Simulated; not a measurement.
Reactions of `C=C(CC)C(=O)O`.

Computed with an electronic-structure code on PBE0-D4/def2-TZVP structures; ΔE is electronic, products minus reactants. CCSD(T)/CBS adds triple-zeta CCSD(T) − MP2 to the extrapolated MP2 energy (def2 sets, frozen cores). This one scheme is used for every species. Double bonds are as drawn, so ΔE can hold a change between cis and trans. def2 core potentials past Kr. For I outer-core shells are correlated without core-valence functions, which leaves a few kJ/mol of doubt a bond. Each species was taken in one conformer, which may not be the lowest.

Question: Order these by ΔE at CCSD(T)/CBS, lowest first. (Best estimate.)
A. `C=C(CC)C(=O)O` + `[SiH3]S` → `CCS[SiH3]` + `C=CC(=O)O`
B. `C=C(CC)C(=O)O` + `CC=N` → `C/C=N/C(=O)O` + `C=CCC`
C. `C=C(CC)C(=O)O` + `CBO` → `CBOC(=O)O` + `C=CCC`
D. `C=C(CC)C(=O)O` + `C=C(C)I` → `C/C=C(\C)I` + methacrylic acid
E. `C=C(CC)C(=O)O` + HCl → `C=C(Cl)CC` + `O=CO`

Answer: D (-3.9 kJ/mol), B (+12.2 kJ/mol), A (+23.4 kJ/mol), C (+33.0 kJ/mol), E (+48.3 kJ/mol).

Largest T1 diagnostic: 0.016, for `O=CO`.

Wall times of runs on species here: PBE0-D4/def2-TZVP vibrational analysis (13 runs), 1.5 s to 6.6 min each. They ran on 2 to 4 threads of various AMD EPYC, Arm Neoverse and Intel Xeon processors (where recorded), plus one NVIDIA H100 GPU for one of the runs. Some shared hosts and GPUs; development build.
